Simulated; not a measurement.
The numbers below are computed, except where a source is named.
Cf82+, 16 electrons, occupied as [Ne] 3s2 3p4.

Code: a radial shooting solver on a logarithmic mesh with Libxc functionals. Model: scalar-relativistic Kohn-Sham, r2SCAN, spin-polarised, spherical densities, finite nucleus; open shells are filled with parallel spins first (spin-orbit coupling, left out, can overturn this in heavy ions); meta-GGA in the generalised Kohn-Sham scheme; Fermi nuclear charge, rms radius 5.84 fm (estimated from 0.836 A^(1/3) + 0.57 fm).

Energy parts (eV):
part                       energy
total                  -648899.60
kinetic                 827942.71
electron-nucleus      -1520570.86
Hartree                  50347.21
exchange-correlation     -6618.65

Orbitals (lengths in bohr, moments of r in powers of bohr; r(90%) holds 90 % of the orbital's charge):
| orbital | occ. | eigenvalue (eV) | r(90%) | <r> | <r^4> |
|---|---|---|---|---|---|
| 1s up | 1 | -143499.7 | 0.0231 | 0.01239 | 1.387e-07 |
| 1s down | 1 | -143482.8 | 0.0231 | 0.01239 | 1.387e-07 |
| 2s up | 1 | -33622.49 | 0.0807 | 0.05154 | 0.00001762 |
| 2s down | 1 | -33615.74 | 0.0806 | 0.05153 | 0.00001759 |
| 2p up | 3 | -28726.44 | 0.0797 | 0.04876 | 0.00001684 |
| 2p down | 3 | -28713.56 | 0.0797 | 0.04876 | 0.00001682 |
| 3s up | 1 | -13372.86 | 0.185 | 0.1267 | 0.0004986 |
| 3s down | 1 | -13332.72 | 0.185 | 0.1268 | 0.0005001 |
| 3p up | 3 | -11968.38 | 0.192 | 0.1296 | 0.0005751 |
| 3p down | 1 | -11928.51 | 0.193 | 0.1297 | 0.0005772 |

The highest occupied level is 3p down at -11928.5 eV. Summed over all electrons, <r^2> = 0.1388 bohr^2, which gives a Langevin (diamagnetic) susceptibility term of -0.11 x 10^-6 cm^3/mol.

Run time: the run behind this took 0.14 s on one thread (processor not recorded).
